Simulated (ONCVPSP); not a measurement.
## Transferability test, ONCV potential for potassium (K)

K (Z = 19), optimised norm-conserving Vanderbilt (ONCV), made with ONCVPSP 4.0.1 (PBE, scalar-relativistic). Core [Ne], reference 3s2 3p6 3d0.5 4s0.5. Waves: 3s+4s: rc 1.90 bohr, ncon 3, nbas 6, qcut 6.5 1/bohr, 2 projectors; 3p: rc 1.50 bohr, ncon 5, nbas 8, qcut 4.4 1/bohr, 3 projectors, debl 2.1 Ha; 3d: rc 4.00 bohr, ncon 3, nbas 7, qcut 2.3 1/bohr, 3 projectors, debl 1 Ha. Local part: polynomial inside 1.45 bohr (lpopt 5, dvloc0 1 Ha). Core correction: none.

Energies are relative to the spin-unpolarised reference configuration 3s2 3p6 3d0.5 4s0.5; without spin polarisation the order of configurations can differ from experiment. Not all tests gave a result: 1 of 4 tests not solved or not reliable.

```
valence configuration  charge  ΔE all-electron (eV)  error AE − PS (meV)
      3s2 3p6 3d0 4s0      +1                 3.096                 +4.7
    3s2 3p6 3d0 4s0.5    +0.5                 0.424                 +1.1
      3s2 3p5 3d0 4s1      +1                23.712                  +70
```

Levels in the configuration 3s2 3p6 3d0 4s0.5:

| level | all-electron (eV) | pseudo (eV) |
| --- | --- | --- |
| 3s | -38.164 | -38.094 |
| 3p | -21.622 | -21.561 |
| 4s | -4.283 | -4.278 |

Run time: the ONCVPSP run behind this took 5.7 s of wall time on one thread (processor not recorded).
